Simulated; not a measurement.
C₂H₁₀FNSi₂, SMILES FC[SiH2]NC[SiH3].

The structure is a stationary point at B3LYP-D3(BJ)/def2-SVP. This is a generated structure with no PubChem entry under its InChIKey; it may be hypothetical. The values are those of a single conformer.

Two levels are set side by side: PBE/def2-SVPD and PBE0/def2-SVPD. Energy differences of separate SCF runs at the same geometry; the states with an electron removed or added have multiplicity 2 and 2. Differences are taken from unrounded values.

| quantity | PBE0 | PBE | PBE minus PBE0 |
|---|---|---|---|
| vertical ionisation energy (eV) | 8.61 | 8.33 | -0.27 |
| vertical singlet–triplet gap (eV) | 5.35 | 4.94 | -0.41 |
